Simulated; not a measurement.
Reactions of CH9AlSSi2 (`[CH3][AlH][SiH2]S[SiH3]`).

Isolated molecules relaxed with PBE0-D4/def2-TZVP; ΔE leaves out vibrations. CBS: MP2 limit from def2 TZ/QZ plus the TZ coupled-cluster correction, frozen cores. This one scheme is used for every species. Elements past krypton have def2 core potentials. For In, Se outer-core shells are correlated without core-valence functions, which leaves a few kJ/mol of doubt a bond. Scalar relativity is left out up to krypton. One conformer a species, not always the lowest. Close contacts that the SMILES don't draw, and that count in the energies: H···Al 1.98 Å in `[CH3][AlH][SiH2]S[SiH3]`.

Problem. Order these by ΔE at CCSD(T)/CBS, lowest first. (Estimate.)
A. `[CH3][AlH][SiH2]S[SiH3]` + `S[SiH2]Cl` → `[SiH3]S[SiH2]Cl` + `[CH3][AlH][SiH2]S`
B. `[CH3][AlH][SiH2]S[SiH3]` + `CNC` → `CN(C)[SiH3]` + `[CH3][AlH][SiH2]S`
C. `[CH3][AlH][SiH2]S[SiH3]` + `C=C1[SiH2][Se]1` → `C=C1[Se][SiH]1[SiH3]` + `[CH3][AlH][SiH2]S`
D. `[CH3][AlH][SiH2]S[SiH3]` + `[AlH3]` → `[CH3][AlH][SiH2][AlH2]` + `[SiH3]S`
E. `[CH3][AlH][SiH2]S[SiH3]` + `[CH3][In]([OH])[F]` → `[CH3][In]([F])[O][SiH3]` + `[CH3][AlH][SiH2]S`
F. `[CH3][AlH][SiH2]S[SiH3]` + HCl → `[CH3][AlH][SiH2]Cl` + `[SiH3]S`

Solution. E (-0.27 eV), F (-0.09 eV), A (+0.18 eV), B (+0.39 eV), D (+0.60 eV), C (+0.72 eV).

Largest T1 diagnostic: 0.016, for `[CH3][In]([OH])[F]`.

Wall-clock times of runs on species here: PBE0-D4/def2-TZVP vibrational analysis (11 runs), 1.5 s to 5.8 min each. They ran on 2 to 4 threads of various AMD EPYC, Arm Neoverse and Intel Xeon processors (where recorded), plus one NVIDIA H100 GPU for one of the runs. Some shared hosts and GPUs; development build.
